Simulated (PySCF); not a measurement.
PySCF input for C₃H₆N₂Si, SMILES CC1=NC=N[SiH2]1, PBE/def2-TZVP. Geometry: PBE0-D3(BJ)/def2-SVP. The structure was generated by enumeration, and PubChem lists no compound with its InChIKey, so it may never have been made.

```python
import numpy as np
from pyscf import gto, scf, dft, lo
from pyscf.data import radii
from pyscf.prop.polarizability import rks as pol

mol = gto.M(
    atom='''
    C     0.06886504   -2.34272554    0.00000001
    C    -0.12457102   -0.87005937   -0.00000000
    N    -1.30024201   -0.34576016   -0.00000000
    C    -1.24503589    1.09012784   -0.00000000
    N    -0.16556172    1.76872188    0.00000000
    Si    1.13745676    0.57687981   -0.00000000
    H     0.65212379   -2.65416404    0.88227739
    H    -0.90007171   -2.86096233   -0.00000000
    H     0.65212379   -2.65416404   -0.88227739
    H    -2.23584093    1.57094561    0.00000000
    H     1.98617385    0.64861890   -1.22279675
    H     1.98617385    0.64861890    1.22279675
    ''',
    basis='def2-TZVP',
    charge=0,
    spin=0,
    symmetry=True,
    max_memory=1600,
    verbose=4,
)
mf = dft.RKS(mol, xc='pbe').density_fit(auxbasis='def2-universal-jkfit')
mf.grids.level = 3
mf.conv_tol = 1e-10
mf.max_cycle = 100
mf.kernel()
mf.analyze()

dm = mf.make_rdm1()
dma, dmb = (dm[0], dm[1]) if dm.ndim == 3 else (dm / 2, dm / 2)
S, Zs, sl = mol.intor('int1e_ovlp'), mol.atom_charges(), mol.aoslice_by_atom()[:, 2:]
def atom_sum(d, blocks=sl):
    return np.array([d[p0:p1].sum() for p0, p1 in blocks])
pop = {'Mulliken': (atom_sum(np.diag(dma @ S)), atom_sum(np.diag(dmb @ S)))}
for name, c in (('lowdin', lo.orth_ao(mol, 'lowdin', pre_orth_ao=None)), ('meta_lowdin', lo.orth_ao(mol, 'meta_lowdin'))):
    c = S @ c
    pop[name] = (atom_sum(np.diag(c.T @ dma @ c)), atom_sum(np.diag(c.T @ dmb @ c)))
orbo = mf.mo_coeff[:, mf.mo_occ > 0]
c = S @ lo.vec_lowdin(lo.iao.iao(mol, orbo), S)
ref = lo.iao.reference_mol(mol).aoslice_by_atom()[:, 2:]
pop['IAO'] = (atom_sum(np.diag(c.T @ dma @ c), ref), atom_sum(np.diag(c.T @ dmb @ c), ref))
for name, (a, b) in pop.items():
    print(name, 'charges', (Zs - a - b).round(4), 'spin', (a - b).round(4))
PS, RS = (dma + dmb) @ S, (dma - dmb) @ S
mayer = np.array([[(PS[a:b, c:d] * PS[c:d, a:b].T + RS[a:b, c:d] * RS[c:d, a:b].T).sum() for c, d in sl] for a, b in sl])
c = S @ lo.orth_ao(mol, 'lowdin', pre_orth_ao=None)
wa, wb = c.T @ dma @ c, c.T @ dmb @ c
wiberg = np.array([[2 * (wa[a:b, e:f]**2 + wb[a:b, e:f]**2).sum() for e, f in sl] for a, b in sl])
for i in range(mol.natm):
    for j in range(i):
        if max(mayer[i, j], wiberg[i, j]) > 0.1:
            print(f'bond order {mol.atom_symbol(j)}{j + 1}-{mol.atom_symbol(i)}{i + 1}: Mayer {mayer[i, j]:.3f}, Wiberg (Lowdin) {wiberg[i, j]:.3f}')
# multipoles about the centre of nuclear charge
Zn = np.array([gto.charge(mol.atom_pure_symbol(i)) for i in range(mol.natm)])
O = Zn @ mol.atom_coords() / Zn.sum()
R = mol.atom_coords() - O
with mol.with_common_orig(O):
    r, rr = mol.intor('int1e_r'), mol.intor('int1e_rr').reshape(3, 3, mol.nao, mol.nao)
dip = (Zs @ R - np.einsum('xij,ij->x', r, dma + dmb)) * 2.541746473
q2 = np.einsum('a,ax,ay->xy', Zs, R, R) - np.einsum('xyij,ij->xy', rr, dma + dmb)
quad = (1.5 * q2 - 0.5 * np.trace(q2) * np.eye(3)) * 1.3450342
print('dipole / D', dip.round(4), 'traceless quadrupole (Buckingham) / D A', quad.round(4))
# charges fitted to the electrostatic potential on shells of 1.4 to 2.0 van der Waals radii
rv = radii.VDW[Zn]
leb = dft.LebedevGrid.MakeAngularGrid(50)[:, :3]
pts = np.vstack([p for s in (1.4, 1.6, 1.8, 2.0) for i in range(mol.natm) for p in [mol.atom_coord(i) + s * rv[i] * leb]
                 for p in [p[(np.linalg.norm(p[:, None] - mol.atom_coords(), axis=2) >= s * rv - 1e-6).all(1)]]])
A = 1 / np.linalg.norm(pts[:, None] - mol.atom_coords(), axis=2)
V = A @ Zs - np.hstack([np.einsum('gij,ij->g', mol.intor('int1e_grids', grids=p), dma + dmb) for p in np.array_split(pts, 40)])
n = mol.natm
esp = np.linalg.solve(np.block([[A.T @ A, np.ones((n, 1))], [np.ones((1, n)), np.zeros((1, 1))]]), np.r_[A.T @ V, mol.charge])[:n]
print('ESP charges', esp.round(4))
p = pol.Polarizability(mf)
p.max_cycle_cphf = 60
try:
    alpha = p.polarizability()
except RuntimeError as err:
    print('polarisability failed:', err)
```

It prints:

```
PySCF version 2.14.0

[INPUT] verbose = 4
[INPUT] num. atoms = 12
[INPUT] num. electrons = 52
[INPUT] charge = 0
[INPUT] spin (= nelec alpha-beta = 2S) = 0
[INPUT] symmetry True subgroup None
[INPUT] Mole.unit = angstrom
[INPUT] Symbol           X                Y                Z      unit          X                Y                Z       unit  Magmom
[INPUT]  1 C      0.068865040000  -2.342725540000   0.000000010000 AA    0.130136065157  -4.427109655624   0.000000018897 Bohr   0.0
[INPUT]  2 C     -0.124571020000  -0.870059370000   0.000000000000 AA   -0.235405110858  -1.644173921412   0.000000000000 Bohr   0.0
[INPUT]  3 N     -1.300242010000  -0.345760160000   0.000000000000 AA   -2.457101294554  -0.653392007186   0.000000000000 Bohr   0.0
[INPUT]  4 C     -1.245035890000   1.090127840000   0.000000000000 AA   -2.352776847354   2.060043058364   0.000000000000 Bohr   0.0
[INPUT]  5 N     -0.165561720000   1.768721880000   0.000000000000 AA   -0.312866307512   3.342399943726   0.000000000000 Bohr   0.0
[INPUT]  6 Si     1.137456760000   0.576879810000   0.000000000000 AA    2.149481754935   1.090144847691   0.000000000000 Bohr   0.0
[INPUT]  7 H      0.652123790000  -2.654164040000   0.882277390000 AA    1.232335362413  -5.015643125269   1.667262632996 Bohr   0.0
[INPUT]  8 H     -0.900071710000  -2.860962330000   0.000000000000 AA   -1.700889024369  -5.406435256398   0.000000000000 Bohr   0.0
[INPUT]  9 H      0.652123790000  -2.654164040000  -0.882277390000 AA    1.232335362413  -5.015643125269  -1.667262632996 Bohr   0.0
[INPUT] 10 H     -2.235840930000   1.570945610000   0.000000000000 AA   -4.225127015793   2.968656959488   0.000000000000 Bohr   0.0
[INPUT] 11 H      1.986173850000   0.648618900000  -1.222796750000 AA    3.753324612273   1.225712080217  -2.310750963508 Bohr   0.0
[INPUT] 12 H      1.986173850000   0.648618900000   1.222796750000 AA    3.753324612273   1.225712080217   2.310750963508 Bohr   0.0

nuclear repulsion = 276.249927019147
[...]
MO #216 (A' #141), energy= 5.36765978113869 occ= 0
MO #217 (A' #142), energy= 5.47908101423196 occ= 0
MO #218 (A' #143), energy= 5.65685465669461 occ= 0
MO #219 (A' #144), energy= 5.82820443525381 occ= 0
MO #220 (A" #76), energy= 6.02898935301983 occ= 0
MO #221 (A' #145), energy= 6.39828501854232 occ= 0
MO #222 (A' #146), energy= 6.52957756833173 occ= 0
MO #223 (A' #147), energy= 11.3108966348638 occ= 0
MO #224 (A' #148), energy= 22.0379277093551 occ= 0
MO #225 (A' #149), energy= 22.3564235026848 occ= 0
MO #226 (A' #150), energy= 22.584675645663 occ= 0
MO #227 (A' #151), energy= 31.721145468117 occ= 0
MO #228 (A' #152), energy= 31.9626106305008 occ= 0
 ** Mulliken pop on meta-lowdin orthogonal AOs  **
 ** Mulliken pop  **
pop of  0 C 1s            1.99985
pop of  0 C 2s            1.03150
pop of  0 C 3s            0.00263
pop of  0 C 4s            0.00170
pop of  0 C 5s            0.00010
pop of  0 C 2px           1.14768
pop of  0 C 2py           1.03360
pop of  0 C 2pz           1.12237
pop of  0 C 3px           0.00266
pop of  0 C 3py           0.00333
pop of  0 C 3pz           0.00213
pop of  0 C 4px           0.00049
pop of  0 C 4py           0.00079
pop of  0 C 4pz           0.00011
pop of  0 C 3dxy          0.00067
pop of  0 C 3dyz          0.00023
pop of  0 C 3dz^2         0.00086
pop of  0 C 3dxz          0.00123
pop of  0 C 3dx2-y2       0.00141
pop of  0 C 4dxy          0.00045
pop of  0 C 4dyz          0.00012
pop of  0 C 4dz^2         0.00016
pop of  0 C 4dxz          0.00006
pop of  0 C 4dx2-y2       0.00008
pop of  0 C 4f-3          0.00094
pop of  0 C 4f-2          0.00004
pop of  0 C 4f-1          0.00023
pop of  0 C 4f+0          0.00002
pop of  0 C 4f+1          0.00106
pop of  0 C 4f+2          0.00005
pop of  0 C 4f+3          0.00006
pop of  1 C 1s            1.99986
pop of  1 C 2s            1.05103
pop of  1 C 3s            0.00470
pop of  1 C 4s            0.00104
pop of  1 C 5s            0.00016
pop of  1 C 2px           1.04747
pop of  1 C 2py           1.05568
pop of  1 C 2pz           0.83364
pop of  1 C 3px           0.00721
pop of  1 C 3py           0.00253
pop of  1 C 3pz           0.00272
pop of  1 C 4px           0.00199
pop of  1 C 4py           0.00097
pop of  1 C 4pz           0.00024
pop of  1 C 3dxy          0.00209
pop of  1 C 3dyz          0.00128
pop of  1 C 3dz^2         0.00185
pop of  1 C 3dxz          0.00115
pop of  1 C 3dx2-y2       0.00280
pop of  1 C 4dxy          0.00049
pop of  1 C 4dyz          0.00024
pop of  1 C 4dz^2         0.00025
pop of  1 C 4dxz          0.00016
pop of  1 C 4dx2-y2       0.00076
pop of  1 C 4f-3          0.00068
pop of  1 C 4f-2          0.00004
pop of  1 C 4f-1          0.00063
pop of  1 C 4f+0          0.00034
pop of  1 C 4f+1          0.00050
pop of  1 C 4f+2          0.00008
pop of  1 C 4f+3          0.00024
pop of  2 N 1s            1.99989
pop of  2 N 2s            1.43989
pop of  2 N 3s            0.00986
pop of  2 N 4s            0.00050
pop of  2 N 5s            0.00005
pop of  2 N 2px           1.45227
pop of  2 N 2py           1.20808
pop of  2 N 2pz           1.12734
pop of  2 N 3px           0.00812
pop of  2 N 3py           0.00564
pop of  2 N 3pz           0.00168
pop of  2 N 4px           0.00074
pop of  2 N 4py           0.00039
pop of  2 N 4pz           0.00012
pop of  2 N 3dxy          0.00228
pop of  2 N 3dyz          0.00053
pop of  2 N 3dz^2         0.00321
pop of  2 N 3dxz          0.00236
pop of  2 N 3dx2-y2       0.00301
pop of  2 N 4dxy          0.00016
pop of  2 N 4dyz          0.00007
pop of  2 N 4dz^2         0.00036
pop of  2 N 4dxz          0.00007
pop of  2 N 4dx2-y2       0.00016
pop of  2 N 4f-3          0.00063
pop of  2 N 4f-2          0.00003
pop of  2 N 4f-1          0.00015
pop of  2 N 4f+0          0.00011
pop of  2 N 4f+1          0.00022
pop of  2 N 4f+2          0.00001
pop of  2 N 4f+3          0.00010
pop of  3 C 1s            1.99986
pop of  3 C 2s            0.99160
pop of  3 C 3s            0.00570
pop of  3 C 4s            0.00137
pop of  3 C 5s            0.00020
pop of  3 C 2px           1.04875
pop of  3 C 2py           0.92070
pop of  3 C 2pz           0.88156
pop of  3 C 3px           0.00711
pop of  3 C 3py           0.01376
pop of  3 C 3pz           0.00095
pop of  3 C 4px           0.00151
pop of  3 C 4py           0.00078
pop of  3 C 4pz           0.00028
pop of  3 C 3dxy          0.00325
pop of  3 C 3dyz          0.00224
pop of  3 C 3dz^2         0.00180
pop of  3 C 3dxz          0.00203
pop of  3 C 3dx2-y2       0.00421
pop of  3 C 4dxy          0.00069
pop of  3 C 4dyz          0.00006
pop of  3 C 4dz^2         0.00033
pop of  3 C 4dxz          0.00008
pop of  3 C 4dx2-y2       0.00017
pop of  3 C 4f-3          0.00091
pop of  3 C 4f-2          0.00001
pop of  3 C 4f-1          0.00048
pop of  3 C 4f+0          0.00037
pop of  3 C 4f+1          0.00084
pop of  3 C 4f+2          0.00002
pop of  3 C 4f+3          0.00018
pop of  4 N 1s            1.99989
pop of  4 N 2s            1.46522
pop of  4 N 3s            0.00721
pop of  4 N 4s            0.00182
pop of  4 N 5s            0.00010
pop of  4 N 2px           1.22306
pop of  4 N 2py           1.58656
pop of  4 N 2pz           1.15520
pop of  4 N 3px           0.00368
pop of  4 N 3py           0.00949
pop of  4 N 3pz           0.00322
pop of  4 N 4px           0.00048
pop of  4 N 4py           0.00083
pop of  4 N 4pz           0.00019
pop of  4 N 3dxy          0.00461
pop of  4 N 3dyz          0.00307
pop of  4 N 3dz^2         0.00342
pop of  4 N 3dxz          0.00010
pop of  4 N 3dx2-y2       0.00251
pop of  4 N 4dxy          0.00041
pop of  4 N 4dyz          0.00020
pop of  4 N 4dz^2         0.00046
pop of  4 N 4dxz          0.00015
pop of  4 N 4dx2-y2       0.00018
pop of  4 N 4f-3          0.00063
pop of  4 N 4f-2          0.00000
pop of  4 N 4f-1          0.00021
pop of  4 N 4f+0          0.00013
pop of  4 N 4f+1          0.00022
pop of  4 N 4f+2          0.00005
pop of  4 N 4f+3          0.00007
pop of  5 Si 1s           1.99998
pop of  5 Si 2s           1.99956
pop of  5 Si 3s           1.06922
pop of  5 Si 4s           0.00595
pop of  5 Si 5s           0.00035
pop of  5 Si 2px          1.99978
pop of  5 Si 2py          1.99978
pop of  5 Si 2pz          1.99978
pop of  5 Si 3px          0.73187
pop of  5 Si 3py          0.64072
pop of  5 Si 3pz          0.86637
pop of  5 Si 4px          0.00969
pop of  5 Si 4py          0.01040
pop of  5 Si 4pz          0.00892
pop of  5 Si 5px          0.00098
pop of  5 Si 5py          0.00109
pop of  5 Si 5pz          0.00041
pop of  5 Si 6px          0.00011
pop of  5 Si 6py          0.00011
pop of  5 Si 6pz          0.00007
pop of  5 Si 3dxy         0.00612
pop of  5 Si 3dyz         0.00647
pop of  5 Si 3dz^2        0.00547
pop of  5 Si 3dxz         0.00921
pop of  5 Si 3dx2-y2      0.00868
pop of  5 Si 4dxy         0.00226
pop of  5 Si 4dyz         0.00026
pop of  5 Si 4dz^2        0.00108
pop of  5 Si 4dxz         0.00280
pop of  5 Si 4dx2-y2      0.00183
pop of  5 Si 4f-3         0.00023
pop of  5 Si 4f-2         0.00014
pop of  5 Si 4f-1         0.00011
pop of  5 Si 4f+0         0.00013
pop of  5 Si 4f+1         0.00119
pop of  5 Si 4f+2         0.00069
pop of  5 Si 4f+3         0.00052
pop of  6 H 1s            0.85400
pop of  6 H 2s            0.00395
pop of  6 H 3s            0.00252
pop of  6 H 2px           0.00019
pop of  6 H 2py           0.00015
pop of  6 H 2pz           0.00041
pop of  7 H 1s            0.85616
pop of  7 H 2s            0.00598
pop of  7 H 3s            0.00283
pop of  7 H 2px           0.00049
pop of  7 H 2py           0.00019
pop of  7 H 2pz           0.00002
pop of  8 H 1s            0.85400
pop of  8 H 2s            0.00395
pop of  8 H 3s            0.00252
pop of  8 H 2px           0.00019
pop of  8 H 2py           0.00015
pop of  8 H 2pz           0.00041
pop of  9 H 1s            0.86402
pop of  9 H 2s            0.00643
pop of  9 H 3s            0.00330
pop of  9 H 2px           0.00077
pop of  9 H 2py           0.00051
pop of  9 H 2pz           0.00004
pop of  10 H 1s           1.05777
pop of  10 H 2s           0.00387
pop of  10 H 3s           0.00061
pop of  10 H 2px          0.00104
pop of  10 H 2py          0.00017
pop of  10 H 2pz          0.00250
pop of  11 H 1s           1.05777
pop of  11 H 2s           0.00387
pop of  11 H 3s           0.00061
pop of  11 H 2px          0.00104
pop of  11 H 2py          0.00017
pop of  11 H 2pz          0.00250
 [note: PySCF takes these on meta-Lowdin orbitals]
 ** Mulliken atomic charges  **
charge of    0C =     -0.35660
charge of    1C =     -0.02281
charge of    2N =     -0.26801
charge of    3C =      0.10820
charge of    4N =     -0.47339
charge of    5Si =      0.60768
charge of    6H =      0.13878
charge of    7H =      0.13433
charge of    8H =      0.13878
charge of    9H =      0.12493
charge of   10H =     -0.06595
charge of   11H =     -0.06595
Dipole moment(X, Y, Z, Debye):  1.33232, -2.06984, -0.00000
Mulliken charges [-0.3454 -0.0027 -0.1487  0.0203 -0.2533  0.2443  0.1353  0.1291  0.1353
  0.1126 -0.0135 -0.0135] spin [0. 0. 0. 0. 0. 0. 0. 0. 0. 0. 0. 0.]
lowdin charges [-0.2899 -0.3193  0.1278 -0.3027 -0.006   0.2814  0.1416  0.1342  0.1416
  0.1287 -0.0187 -0.0187] spin [0. 0. 0. 0. 0. 0. 0. 0. 0. 0. 0. 0.]
meta_lowdin charges [-0.3566 -0.0228 -0.268   0.1082 -0.4734  0.6077  0.1388  0.1343  0.1388
  0.1249 -0.0659 -0.0659] spin [0. 0. 0. 0. 0. 0. 0. 0. 0. 0. 0. 0.]
IAO charges [-0.4441 -0.0482 -0.3037  0.1114 -0.5469  0.7638  0.1675  0.1658  0.1675
  0.1552 -0.0942 -0.0942] spin [0. 0. 0. 0. 0. 0. 0. 0. 0. 0. 0. 0.]
bond order C1-C2: Mayer 0.967, Wiberg (Lowdin) 1.343
bond order C1-N3: Mayer -0.021, Wiberg (Lowdin) 0.202
bond order C2-N3: Mayer 1.834, Wiberg (Lowdin) 2.082
bond order C2-C4: Mayer 0.022, Wiberg (Lowdin) 0.319
bond order N3-C4: Mayer 1.090, Wiberg (Lowdin) 1.392
bond order C2-N5: Mayer 0.071, Wiberg (Lowdin) 0.156
bond order N3-N5: Mayer 0.002, Wiberg (Lowdin) 0.158
bond order C4-N5: Mayer 1.910, Wiberg (Lowdin) 2.293
bond order C1-Si6: Mayer 0.004, Wiberg (Lowdin) 0.113
bond order C2-Si6: Mayer 0.959, Wiberg (Lowdin) 0.979
bond order N3-Si6: Mayer 0.080, Wiberg (Lowdin) 0.267
bond order C4-Si6: Mayer 0.099, Wiberg (Lowdin) 0.399
bond order N5-Si6: Mayer 1.109, Wiberg (Lowdin) 1.261
bond order C1-H7: Mayer 0.943, Wiberg (Lowdin) 0.874
bond order C1-H8: Mayer 0.958, Wiberg (Lowdin) 0.886
bond order C1-H9: Mayer 0.943, Wiberg (Lowdin) 0.874
bond order C4-H10: Mayer 0.939, Wiberg (Lowdin) 0.865
bond order Si6-H11: Mayer 0.915, Wiberg (Lowdin) 0.918
bond order Si6-H12: Mayer 0.915, Wiberg (Lowdin) 0.918
dipole / D [ 1.3323 -2.0698 -0.    ] traceless quadrupole (Buckingham) / D A [[ 1.0187 -4.375  -0.    ]
 [-4.375  -2.1271  0.    ]
 [-0.      0.      1.1084]]
ESP charges [-0.548   0.4674 -0.6317  0.5792 -0.6337  0.4355  0.1369  0.1834  0.1369
  0.0224 -0.0741 -0.0741]
Isotropic polarizability 74.5283679201
Polarizability anisotropy 32.3648216267
```

The run converged.
